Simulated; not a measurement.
The numbers below are computed, except where a source is named.
Sg VI, 101 electrons, occupied as [Rn] 5f14 6d1 (the NIST ground configuration). Code: a radial shooting solver on a logarithmic mesh with Libxc functionals. Model: scalar-relativistic Kohn-Sham, LDA (Slater exchange, VWN5 correlation), spin-polarised, spherical densities, finite nucleus; open shells are filled with parallel spins first (spin-orbit coupling, left out, can overturn this in heavy ions); Fermi nuclear charge, rms radius 5.97 fm (estimated from 0.836 A^(1/3) + 0.57 fm).

Normalised radial functions P(r) = r R(r), r in bohr:

```
   r/bohr * 6p up, o 6d down (the largest magnitude, 1.03, reaches the edge; | marks zero, & curves that meet)
0.0006353                             &
0.0009944                             &
 0.001556                             &
 0.002436                             &
 0.003813                             o*
 0.005968                             o *
 0.009341                             o  *
  0.01462                             o   *
  0.02288                             |o   *
  0.03582                             |  o*
  0.05606                           * |    o
  0.08774                      *      |    o
   0.1373                            o*
    0.215                      o      |         *
   0.3364                         *   |o
   0.5266                *            |          o
   0.8242                           o |            *
     1.29         o                   |                          *
    2.019         o                   |           *
     3.16                      o      | *
    4.946                            o*
```

6p up: eigenvalue -94.318 eV, 4 radial nodes at r = 0.0490, 0.139, 0.313, 0.682 bohr, <r> = 1.33 bohr, 90 % of the charge inside 1.90 bohr. 6d down (empty): eigenvalue -51.987 eV, 3 radial nodes at r = 0.128, 0.329, 0.796 bohr, <r> = 1.80 bohr, 90 % of the charge inside 2.61 bohr.

Run time: the run behind this took 0.47 s of wall time on one thread (processor not recorded).
